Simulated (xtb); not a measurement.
H$_{6}$GeSi, charge -1, doublet, at the geometry of the source list (a state made from the parent by changing its charge; the spin is typed, not shown lowest). In this run the odd electron is spread about half and half over two nearly degenerate levels, so the energy is that of a smeared occupation, not of a pure doublet.

xtb was given this input:
```
$ xtb mol.xyz --gfn 0 --chrg -1 --uhf 1 --alpb ether --json

# file mol.xyz
8

Si    -1.21110000     0.12330000     0.02170000
Ge     1.10560000    -0.10820000    -0.02010000
H     -1.78150000    -0.70980000     1.08100000
H     -1.58220000     1.51630000     0.26670000
H     -1.77570000    -0.29520000    -1.26210000
H      1.61100000    -1.42550000    -0.54140000
H      1.84580000     0.89320000    -0.85840000
H      1.78820000     0.00600000     1.31260000
```

Question: What partial charges in atom order does GFN0-xTB with ALPB(ether) run with xtb 6.7.1 give?

Answer: Si1 0.37, Ge2 0.53, H3 -0.31, H4 -0.31, H5 -0.31, H6 -0.33, H7 -0.33, H8 -0.33

Question: Give the total energy at the level GFN0-xTB with ALPB(ether).

Answer: -8.695154 Ha
